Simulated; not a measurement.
Values are calculated unless marked as measured or tabulated.
Q: Mean orbital radii <r> (bohr) of the nobelium ion No57+, [Kr] 4d9, of relativity; Dirac values are averaged over j with weights 2j + 1. Spin-unpolarised spherical Kohn-Sham, BLYP, point nucleus unless stated (finite: rms radius 5.8989 fm), a radial shooting solver on a logarithmic mesh with Libxc functionals. A level marked "c x" has the speed of light scaled by that factor and shares open shells by 2j + 1; other Dirac levels either fill j = l - 1/2 first or share by 2j + 1.

| shell | non-rel. |
|---|---|
| 1s | 0.01481 |
| 2s | 0.06175 |
| 2p | 0.05200 |
| 3s | 0.1507 |
| 3p | 0.1424 |
| 3d | 0.1229 |
| 4s | 0.2950 |
| 4p | 0.2901 |
| 4d | 0.2771 |
| 5s (empty) | 0.5013 |
| 5p (empty) | 0.5011 |

Give the values at the level "Dirac, 2j+1 shares, finite nucleus".

A: 
shell       Dirac, 2j+1 shares, finite nucleus  change of magnitude (%)
1s                                     0.01162                   -21.55
2s                                     0.04784                   -22.53
2p                                     0.04583                   -11.88
3s                                      0.1244                   -17.40
3p                                      0.1293                    -9.16
3d                                      0.1200                    -2.34
4s                                      0.2544                   -13.77
4p                                      0.2698                    -7.00
4d                                      0.2724                    -1.70
5s (empty)                              0.4448                   -11.26
5p (empty)                              0.4728                    -5.64

Of two timed runs behind this, the shorter took 0.09 s of wall time and the longer 0.11 s, on one thread (processor not recorded).
